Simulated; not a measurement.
# Nudged elastic band run: BCl2H4Si

Input file:

```yaml
crystal:
  periodic: [false, false, false]
  atoms:
    - { symbol: B, position_ang: [0.000698, -0.003653, -0.683805] }
    - { symbol: H, position_ang: [0.004656, -0.015537, 0.526713] }
    - { symbol: Cl, position_ang: [1.518144, 0.004974, -1.553997] }
    - { symbol: Cl, position_ang: [-1.522453, 0.005074, -1.543982] }
    - { symbol: Si, position_ang: [0.00229, 0.002559, 3.935738] }
    - { symbol: H, position_ang: [-0.776355, -1.205174, 4.380366] }
    - { symbol: H, position_ang: [1.43223, -0.06548, 4.397845] }
    - { symbol: H, position_ang: [-0.659209, 1.277236, 4.383322] }
magnetization:
  spin_polarized: true
  initial_magnetization: 1
basis:
  gaussian: { orbitals: def2-SVP }
hamiltonian:
  xc: pbe
neb:
  order_check: false
  images: 5
  f_tol: 0.03
  max_iterations: 60
  final_atoms:
    - { symbol: B, position_ang: [0.03916945, -0.14740277, 0.60865261] }
    - { symbol: H, position_ang: [0.35435702, -1.31618434, 0.85585118] }
    - { symbol: Cl, position_ang: [1.35514803, 0.91281823, -0.00038776] }
    - { symbol: Cl, position_ang: [-1.63504973, 0.10377007, 0.00563785] }
    - { symbol: Si, position_ang: [-0.02048751, 0.08034822, 2.75259177] }
    - { symbol: H, position_ang: [-1.0278858, -0.89960243, 3.2782398] }
    - { symbol: H, position_ang: [1.35414429, -0.22867252, 3.26868853] }
    - { symbol: H, position_ang: [-0.41939475, 1.49492455, 3.07292602] }
  initial_path:
    images:
      - { positions_ang: [[0.000698, -0.003653, -0.683805], [0.004656, -0.015537, 0.526713], [1.518144, 0.004974, -1.553997], [-1.522453, 0.005074, -1.543982], [0.00229, 0.002559, 3.935738], [-0.776355, -1.205174, 4.380366], [1.43223, -0.06548, 4.397845], [-0.659209, 1.277236, 4.383322]] }
      - { positions_ang: [[0.00046877, -0.00241248, -0.45587], [0.00310461, -0.0103542, 0.831142], [1.54903459, 0.00335092, -1.34599484], [-1.55189674, 0.00341807, -1.33932449], [0.00152383, 0.00168651, 3.690492], [-0.76544063, -1.18950849, 4.14936055], [1.41304953, -0.06531281, 4.16103184], [-0.64984294, 1.25913149, 4.15136294]] }
      - { positions_ang: [[0.00023953, -0.00117196, -0.227935], [0.00155322, -0.0051714, 1.135571], [1.57992518, 0.00172783, -1.13799268], [-1.58134049, 0.00176213, -1.13466698], [0.00075766, 0.00081402, 3.445246], [-0.75452627, -1.17384299, 3.9183551], [1.39386906, -0.06514562, 3.92421867], [-0.64047689, 1.24102698, 3.91940389]] }
      - { positions_ang: [[1.03e-05, 6.856e-05, 0.0], [1.83e-06, 1.14e-05, 1.44], [1.61081577, 0.00010475, -0.92999053], [-1.61078423, 0.0001062, -0.93000947], [-8.52e-06, -5.847e-05, 3.2], [-0.7436119, -1.15817748, 3.68734966], [1.37468859, -0.06497843, 3.68740551], [-0.63111083, 1.22292247, 3.68744483]] }
      - { positions_ang: [[0.01306335, -0.04908855, 0.2028842], [0.11812023, -0.43872052, 1.24528373], [1.52559319, 0.30434258, -0.62012294], [-1.61887273, 0.03466082, -0.61812703], [-0.00683485, 0.02674376, 3.05086392], [-0.83836987, -1.0719858, 3.5509797], [1.36784049, -0.11954313, 3.54783318], [-0.56053881, 1.31358983, 3.48260523]] }
      - { positions_ang: [[0.0261164, -0.09824566, 0.40576841], [0.23623863, -0.87745243, 1.05056746], [1.44037061, 0.6085804, -0.31025535], [-1.62696123, 0.06921544, -0.30624459], [-0.01366118, 0.05354599, 2.90172784], [-0.93312784, -0.98579411, 3.41460975], [1.36099239, -0.17410782, 3.40826085], [-0.48996678, 1.40425719, 3.27776563]] }
      - { positions_ang: [[0.03916945, -0.14740277, 0.60865261], [0.35435702, -1.31618434, 0.85585118], [1.35514803, 0.91281823, -0.00038776], [-1.63504973, 0.10377007, 0.00563785], [-0.02048751, 0.08034822, 2.75259177], [-1.0278858, -0.89960243, 3.2782398], [1.35414429, -0.22867252, 3.26868853], [-0.41939475, 1.49492455, 3.07292602]] }
```

Run as:

```bash
$ dft run input.yaml --threads 4 --pin off --max-ram 5120MiB --backend cpu --events-out ev --progress --plain --runs-dir out
```

Output, in part (warnings, iteration lines):

```
NEB end point (image 0): max|allowed force component| = 1.167e-2 eV/Å (the criterion of neb.relax_end_points is 1.000e-2)
NEB end point (image 6): max|allowed force component| = 1.219e-2 eV/Å (the criterion of neb.relax_end_points is 1.000e-2)
NEB iter   1: max|band force component| = 5.005e0 eV/Å  barrier→ = 0.8120 eV  barrier← = 1.4352 eV  Δτ_max = 0.1942 Å  (235 SCF iters)
NEB iter   2: max|band force component| = 1.270e0 eV/Å  barrier→ = 0.5278 eV  barrier← = 1.1509 eV  Δτ_max = 0.1897 Å  (161 SCF iters)
NEB iter   3: max|band force component| = 1.140e0 eV/Å  barrier→ = 0.3807 eV  barrier← = 1.0039 eV  Δτ_max = 0.0994 Å  (161 SCF iters)
NEB iter   4: max|band force component| = 8.673e-1 eV/Å  barrier→ = 0.3092 eV  barrier← = 0.9324 eV  Δτ_max = 0.1003 Å  (151 SCF iters)
NEB iter   5: max|band force component| = 1.435e0 eV/Å  barrier→ = 0.2429 eV  barrier← = 0.8661 eV  Δτ_max = 0.0504 Å  (148 SCF iters)
NEB iter   6: max|band force component| = 7.411e-1 eV/Å  barrier→ = 0.2017 eV  barrier← = 0.8249 eV  Δτ_max = 0.0501 Å  (152 SCF iters)
NEB iter   7: max|band force component| = 4.808e-1 eV/Å  barrier→ = 0.1755 eV  barrier← = 0.7987 eV  CI = image 3  Δτ_max = 0.1004 Å  (147 SCF iters)
NEB iter   8: max|band force component| = 6.581e-1 eV/Å  barrier→ = 0.1610 eV  barrier← = 0.7842 eV  CI = image 3  Δτ_max = 0.1005 Å  (143 SCF iters)
NEB iter   9: max|band force component| = 4.342e-1 eV/Å  barrier→ = 0.1122 eV  barrier← = 0.7354 eV  CI = image 3  Δτ_max = 0.2000 Å  (150 SCF iters)
NEB iter  10: max|band force component| = 1.153e0 eV/Å  barrier→ = 0.2174 eV  barrier← = 0.8406 eV  CI = image 3  Δτ_max = 0.1014 Å  (151 SCF iters)
NEB iter  11: max|band force component| = 1.164e0 eV/Å  barrier→ = 0.0934 eV  barrier← = 0.7165 eV  CI = image 2  Δτ_max = 0.1038 Å  (148 SCF iters)
NEB iter  12: max|band force component| = 7.607e-1 eV/Å  barrier→ = 0.0466 eV  barrier← = 0.6697 eV  CI = image 1  Δτ_max = 0.1008 Å  (146 SCF iters)
NEB iter  13: max|band force component| = 3.969e-1 eV/Å  barrier→ = 0.0275 eV  barrier← = 0.6507 eV  CI = image 3  Δτ_max = 0.1927 Å  (145 SCF iters)
NEB iter  14: max|band force component| = 2.316e0 eV/Å  barrier→ = 0.3952 eV  barrier← = 1.0183 eV  CI = image 2  Δτ_max = 0.0980 Å  (150 SCF iters)
NEB iter  15: max|band force component| = 2.015e0 eV/Å  barrier→ = 0.2584 eV  barrier← = 0.8816 eV  CI = image 2  Δτ_max = 0.0487 Å  (149 SCF iters)
NEB iter  16: max|band force component| = 1.843e0 eV/Å  barrier→ = 0.2006 eV  barrier← = 0.8237 eV  CI = image 2  Δτ_max = 0.1010 Å  (149 SCF iters)
NEB iter  17: max|band force component| = 1.045e0 eV/Å  barrier→ = 0.1320 eV  barrier← = 0.7552 eV  CI = image 1  Δτ_max = 0.0980 Å  (149 SCF iters)
NEB iter  18: max|band force component| = 1.366e0 eV/Å  barrier→ = 0.0648 eV  barrier← = 0.6879 eV  CI = image 3  Δτ_max = 0.0487 Å  (142 SCF iters)
NEB iter  19: max|band force component| = 8.946e-1 eV/Å  barrier→ = 0.0296 eV  barrier← = 0.6528 eV  CI = image 3  Δτ_max = 0.0972 Å  (147 SCF iters)
NEB iter  20: max|band force component| = 7.853e-1 eV/Å  barrier→ = 0.0207 eV  barrier← = 0.6439 eV  CI = image 1  Δτ_max = 0.0486 Å  (146 SCF iters)
NEB iter  21: max|band force component| = 4.942e-1 eV/Å  barrier→ = 0.0054 eV  barrier← = 0.6286 eV  CI = image 1  Δτ_max = 0.0973 Å  (143 SCF iters)
NEB iter  22: max|band force component| = 6.998e-1 eV/Å  barrier→ = 0.0062 eV  barrier← = 0.6294 eV  CI = image 2  Δτ_max = 0.0974 Å  (147 SCF iters)
NEB iter  23: max|band force component| = 5.243e-1 eV/Å  barrier→ = 0.0032 eV  barrier← = 0.6263 eV  CI = image 1  Δτ_max = 0.0955 Å  (140 SCF iters)
NEB iter  24: max|band force component| = 2.297e0 eV/Å  barrier→ = 0.2098 eV  barrier← = 0.8330 eV  CI = image 2  Δτ_max = 0.0487 Å  (142 SCF iters)
NEB iter  25: max|band force component| = 1.632e0 eV/Å  barrier→ = 0.1016 eV  barrier← = 0.7248 eV  CI = image 2  Δτ_max = 0.0966 Å  (143 SCF iters)
NEB iter  26: max|band force component| = 8.593e-1 eV/Å  barrier→ = 0.0801 eV  barrier← = 0.7032 eV  CI = image 3  Δτ_max = 0.0978 Å  (146 SCF iters)
NEB iter  27: max|band force component| = 6.109e-1 eV/Å  barrier→ = 0.0377 eV  barrier← = 0.6609 eV  CI = image 2  Δτ_max = 0.0484 Å  (145 SCF iters)
NEB iter  28: max|band force component| = 5.758e-1 eV/Å  barrier→ = 0.0140 eV  barrier← = 0.6372 eV  CI = image 2  Δτ_max = 0.0892 Å  (133 SCF iters)
NEB iter  29: max|band force component| = 4.663e-1 eV/Å  barrier→ = 0.0061 eV  barrier← = 0.6293 eV  CI = image 2  Δτ_max = 0.0921 Å  (145 SCF iters)
NEB iter  30: max|band force component| = 4.052e-1 eV/Å  barrier→ = 0.0010 eV  barrier← = 0.6242 eV  CI = image 1  Δτ_max = 0.0556 Å  (143 SCF iters)
NEB iter  31: max|band force component| = 2.552e-1 eV/Å  barrier→ = 0.0005 eV  barrier← = 0.6237 eV  CI = image 1  Δτ_max = 0.0717 Å  (142 SCF iters)
NEB iter  32: max|band force component| = 4.769e-1 eV/Å  barrier→ = 0.0035 eV  barrier← = 0.6266 eV  CI = image 2  Δτ_max = 0.0361 Å  (133 SCF iters)
NEB iter  33: max|band force component| = 2.424e-1 eV/Å  barrier→ = 0.0005 eV  barrier← = 0.6236 eV  CI = image 1  Δτ_max = 0.0718 Å  (137 SCF iters)
NEB iter  34: max|band force component| = 1.303e0 eV/Å  barrier→ = 0.1058 eV  barrier← = 0.7290 eV  CI = image 2  Δτ_max = 0.0364 Å  (150 SCF iters)
NEB iter  35: max|band force component| = 9.141e-1 eV/Å  barrier→ = 0.0437 eV  barrier← = 0.6669 eV  CI = image 2  Δτ_max = 0.0444 Å  (139 SCF iters)
NEB iter  36: max|band force component| = 5.242e-1 eV/Å  barrier→ = 0.0086 eV  barrier← = 0.6317 eV  CI = image 2  Δτ_max = 0.0671 Å  (149 SCF iters)
NEB iter  37: max|band force component| = 1.002e0 eV/Å  barrier→ = 0.0654 eV  barrier← = 0.6886 eV  CI = image 1  Δτ_max = 0.0328 Å  (145 SCF iters)
NEB iter  38: max|band force component| = 7.414e-1 eV/Å  barrier→ = 0.0338 eV  barrier← = 0.6570 eV  CI = image 1  Δτ_max = 0.0512 Å  (144 SCF iters)
NEB iter  39: max|band force component| = 4.290e-1 eV/Å  barrier→ = 0.0126 eV  barrier← = 0.6358 eV  CI = image 1  Δτ_max = 0.0664 Å  (143 SCF iters)
NEB iter  40: max|band force component| = 7.830e-1 eV/Å  barrier→ = 0.0339 eV  barrier← = 0.6571 eV  CI = image 2  Δτ_max = 0.0329 Å  (138 SCF iters)
NEB iter  41: max|band force component| = 5.779e-1 eV/Å  barrier→ = 0.0155 eV  barrier← = 0.6387 eV  CI = image 2  Δτ_max = 0.0653 Å  (150 SCF iters)
NEB iter  42: max|band force component| = 8.891e-1 eV/Å  barrier→ = 0.0228 eV  barrier← = 0.6459 eV  CI = image 1  Δτ_max = 0.0330 Å  (138 SCF iters)
NEB iter  43: max|band force component| = 3.981e-1 eV/Å  barrier→ = 0.0090 eV  barrier← = 0.6322 eV  CI = image 1  Δτ_max = 0.0345 Å  (148 SCF iters)
NEB iter  44: max|band force component| = 2.078e-1 eV/Å  barrier→ = 0.0028 eV  barrier← = 0.6260 eV  CI = image 1  Δτ_max = 0.0657 Å  (140 SCF iters)
NEB iter  45: max|band force component| = 3.984e-1 eV/Å  barrier→ = 0.0003 eV  barrier← = 0.6234 eV  CI = image 1  Δτ_max = 0.0328 Å  (147 SCF iters)
NEB iter  46: max|band force component| = 5.948e-1 eV/Å  barrier→ = 0.0111 eV  barrier← = 0.6343 eV  CI = image 2  Δτ_max = 0.0164 Å  (135 SCF iters)
NEB iter  47: max|band force component| = 4.003e-1 eV/Å  barrier→ = 0.0009 eV  barrier← = 0.6241 eV  CI = image 2  Δτ_max = 0.0329 Å  (133 SCF iters)
NEB iter  48: max|band force component| = 2.840e-1 eV/Å  barrier→ = 0.0050 eV  barrier← = 0.6282 eV  CI = image 1  Δτ_max = 0.0328 Å  (138 SCF iters)
NEB iter  49: max|band force component| = 5.675e-1 eV/Å  barrier→ = 0.0010 eV  barrier← = 0.6241 eV  CI = image 1  Δτ_max = 0.0165 Å  (138 SCF iters)
NEB iter  50: max|band force component| = 1.308e-1 eV/Å  barrier→ = 0.0002 eV  barrier← = 0.6233 eV  CI = image 1  Δτ_max = 0.0334 Å  (125 SCF iters)
NEB iter  51: max|band force component| = 8.087e-1 eV/Å  barrier→ = 0.0242 eV  barrier← = 0.6474 eV  CI = image 2  Δτ_max = 0.0164 Å  (143 SCF iters)
NEB iter  52: max|band force component| = 6.061e-1 eV/Å  barrier→ = 0.0097 eV  barrier← = 0.6328 eV  CI = image 2  Δτ_max = 0.0326 Å  (138 SCF iters)
NEB iter  53: max|band force component| = 2.172e-1 eV/Å  barrier→ = -0.0003 eV  barrier← = 0.6229 eV  CI = image 1  Δτ_max = 0.0206 Å  (137 SCF iters)
NEB iter  54: max|band force component| = 8.810e-2 eV/Å  barrier→ = -0.0003 eV  barrier← = 0.6229 eV  CI = image 1  Δτ_max = 0.0657 Å  (139 SCF iters)
NEB iter  55: max|band force component| = 4.141e-1 eV/Å  barrier→ = -0.0003 eV  barrier← = 0.6229 eV  CI = image 1  Δτ_max = 0.0329 Å  (136 SCF iters)
NEB iter  56: max|band force component| = 5.720e-1 eV/Å  barrier→ = 0.0081 eV  barrier← = 0.6313 eV  CI = image 2  Δτ_max = 0.0165 Å  (139 SCF iters)
NEB iter  57: max|band force component| = 3.583e-1 eV/Å  barrier→ = -0.0004 eV  barrier← = 0.6228 eV  CI = image 1  Δτ_max = 0.0328 Å  (136 SCF iters)
NEB iter  58: max|band force component| = 8.804e-2 eV/Å  barrier→ = -0.0003 eV  barrier← = 0.6229 eV  CI = image 1  Δτ_max = 0.0388 Å  (143 SCF iters)
NEB iter  59: max|band force component| = 6.944e-2 eV/Å  barrier→ = -0.0004 eV  barrier← = 0.6227 eV  CI = image 1  Δτ_max = 0.0332 Å  (134 SCF iters)
NEB iter  60: max|band force component| = 3.146e-1 eV/Å  barrier→ = -0.0005 eV  barrier← = 0.6227 eV  CI = image 1  Δτ_max = 0.0167 Å  (131 SCF iters)
Error: NEB band did not converge after 60 iterations: max|band force component| = 3.15e-1 eV/Å (threshold 3.0e-2); raise `neb.max_iterations` in a new run, which can start from the last band evaluated (`neb.initial_path`, with `crystal.atoms` and `neb.final_atoms` set to its first and last images), …
```

The run ended unconverged. The band didn't meet its force threshold, so its energies are provisional: the largest band force was still 0.31 eV/Å, and over the last iterations the top stayed at 0.00 eV.

Final band (atoms are numbered from 1 in the order of the input):

| image | path coordinate (Å) | energy (kcal/mol) | B1–Si5 (Å) |
| --- | --- | --- | --- |
| 0 | 0.00 | 0.0 | 4.62 |
| 1 | 0.79 | 0.0 | 4.55 |
| 2 | 1.57 | -0.2 | 4.22 |
| 3 | 2.34 | -0.7 | 3.80 |
| 4 | 3.11 | -1.7 | 3.24 |
| 5 | 3.89 | -7.1 | 2.57 |
| 6 | 4.66 | -14.4 | 2.16 |

Run time: 6.4 min on 4 threads of Arm Neoverse V1 (shared host), peak memory 0.16 GiB.
